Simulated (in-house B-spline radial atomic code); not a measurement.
Radial electron density of S IV (S3+), [Ne] 3s2 3p1. Method: scalar-relativistic (X2C) TPSSh, spin-polarised, spherical fractional occupations, Fermi nucleus of rms radius 3.2611 fm. Calculated with a radial B-spline atomic code at the basis-set limit.

Caution: exact exchange at fractional occupations of open shells leaves self-interaction of up to several eV.

Columns: r (bohr), 4πr²n(r) (electrons per bohr), bar.

```
 0.00367   0.4515 #
  0.0044   0.6273 #
 0.00526   0.8634 ##
  0.0063    1.187 ###
 0.00754    1.619 ####
 0.00903    2.194 #####
  0.0108    2.942 #######
  0.0129    3.896 #########
  0.0155    5.139 ############
  0.0185    6.611 ################
  0.0222     8.41 ####################
  0.0265     10.4 #########################
  0.0318    12.59 ##############################
   0.038    14.72 ###################################
  0.0455     16.6 ########################################
  0.0545    17.93 ###########################################
  0.0652    18.41 ############################################
   0.078    17.91 ###########################################
  0.0934    16.48 #######################################
   0.112    14.52 ###################################
   0.134    12.76 ##############################
    0.16    11.92 ############################
   0.192    12.48 ##############################
   0.229    14.22 ##################################
   0.274    16.35 #######################################
   0.329     17.6 ##########################################
   0.393    16.93 ########################################
   0.471    14.18 ##################################
   0.563    10.25 ########################
   0.674    6.373 ###############
   0.807    3.722 #########
   0.966    2.609 ######
    1.16    2.468 ######
    1.38    2.443 ######
    1.66    2.028 #####
    1.98    1.328 ###
    2.37   0.6421 ##
    2.84   0.2255 #
     3.4   0.0568 
    4.07 0.009387 
    4.87 0.001005 
    5.83 5.821e-05
```

On this grid the curve has 2 maxima, near 0.0652, 0.329 bohr.

The 3s up radial function P(r) = rR(r), positive near the nucleus:

| r (bohr) | P |
| --- | --- |
| 0.00125 | 0.016 |
| 0.00179 | 0.02244 |
| 0.00257 | 0.03144 |
| 0.00367 | 0.04363 |
| 0.00526 | 0.0603 |
| 0.00754 | 0.08248 |
| 0.0108 | 0.111 |
| 0.0155 | 0.146 |
| 0.0222 | 0.1851 |
| 0.0318 | 0.222 |
| 0.0455 | 0.243 |
| 0.0652 | 0.2263 |
| 0.0934 | 0.1438 |
| 0.134 | -0.02268 |
| 0.192 | -0.2468 |
| 0.274 | -0.4267 |
| 0.393 | -0.4052 |
| 0.563 | -0.07512 |
| 0.807 | 0.4592 |
| 1.16 | 0.8675 |
| 1.66 | 0.8224 |
| 2.37 | 0.4306 |
| 3.4 | 0.1101 |
| 4.87 | 0.01117 |

Cost: the run behind this took 0.39 s of wall time on one thread (processor not recorded).
